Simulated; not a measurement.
At35+, configuration [Kr] 4d10 4f4.

Calculated with a radial shooting solver on a logarithmic mesh with Libxc functionals: Dirac Kohn-Sham, BLYP, spin-unpolarised, spherical densities, finite nucleus; open shells fill j = l - 1/2 first; Fermi nuclear charge, rms radius 5.5391 fm.

Energy parts (eV):
part                       energy
total                  -605578.23
kinetic                 717042.73
electron-nucleus      -1472407.80
Hartree                 159660.50
exchange-correlation     -9873.66

Orbitals (lengths in bohr, moments of r in powers of bohr; r(max) is where P^2 peaks):
orbital	occ.	eigenvalue (eV)	<1/r>	r(max)	small-component weight
1s1/2	2	-97013.29	107.1	0.009301	1.06e-01
2s1/2	2	-18663.75	26.67	0.05456	2.46e-02
2p1/2	2	-18008.88	26.64	0.03964	2.48e-02
2p3/2	4	-15408.64	20.80	0.04771	2.15e-02
3s1/2	2	-5549.988	9.806	0.1534	8.40e-03
3p1/2	2	-5253.336	9.717	0.1426	8.35e-03
3p3/2	4	-4662.085	8.193	0.1586	7.43e-03
3d3/2	4	-4178.182	8.082	0.1228	7.30e-03
3d5/2	6	-4053.790	7.752	0.1272	7.06e-03
4s1/2	2	-2211.019	4.404	0.3358	3.26e-03
4p1/2	2	-2079.894	4.314	0.3315	3.18e-03
4p3/2	4	-1911.307	3.800	0.3601	2.87e-03
4d3/2	4	-1699.557	3.657	0.3458	2.70e-03
4d5/2	6	-1665.735	3.546	0.3538	2.63e-03
4f5/2	4	-1401.415	3.338	0.2951	2.35e-03
4f7/2	0	-1392.006	3.298	0.2983	2.32e-03
5s1/2	0	-1161.610	2.322	0.6380	1.48e-03
5p1/2	0	-1102.702	2.262	0.6462	1.43e-03
5p3/2	0	-1041.263	2.062	0.6899	1.33e-03

The highest occupied level is 4f5/2 at -1401.4 eV. Summed over all electrons, <r^2> = 3.855 bohr^2, which gives a Langevin (diamagnetic) susceptibility term of -3.05 x 10^-6 cm^3/mol.

The run behind this took 0.12 s (wall time) on one thread (processor not recorded).
